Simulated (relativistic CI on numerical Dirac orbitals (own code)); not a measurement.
# No II: what numerical and physical settings do to a radial Dirac CI calculation

Reference input:

```
atom No  Z=102  charge=1  electrons=101
nucleus A=259  rms_radius_fm=5.8989
hamiltonian dirac-coulomb  breit=on  qed=on  c_scale=1
orbitals kli  potential=per-configuration
slater_scale 1
correlation none
mixing on
grid step=0.0125 r_max=161.8
scf mixing=0.4 start=green max_iterations=150 tolerance=2e-08 node_fill=0.05
configurations
  [Rn] 5f14 7s
end
```

Computed lowest total energy -36645.64641 Ha, 15 SCF steps. Runs with settings changed; * marks those that are bad on purpose (the QED terms keep the true α when c is scaled):

| Changed | Outcome | Lowest level | ΔE (Ha) | First excitation (cm⁻¹) | SCF steps | Message |
| --- | --- | --- | --- | --- | --- | --- |
| speed of light × 10, SCF tolerance 0.0001, QED terms off | converged | 7s ²S1/2 | 3830 |  | 10 |  |
| Slater scale 0.5 | converged | 7s ²S1/2 | 0 |  | 15 |  |
| speed of light × 1.25, nuclear radius 5.309 fm, Slater scale 0.5 | converged | 7s ²S1/2 | 1710 |  | 14 |  |
| Slater scale 0.5, SCF tolerance 1e-05, QED terms off | converged | 7s ²S1/2 | -39.7 |  | 11 |  |
| configuration list: repeat * | refused |  |  |  | 0 | a configuration is listed twice |
| SCF tolerance 1e-14 * | not converged |  |  |  | 68 | SCF of 1s2 2s2 2p6 3s2 3p6 3d10 4s2 4p6 4d10 4f14 5s2 5p6 5d10 5f14 6s2 6p6 7s did not converge |

With so few configurations and no correlation, terms lie too far apart (by 10 to 50 % near neutrality), their order can be wrong, and levels of other configurations are missing.
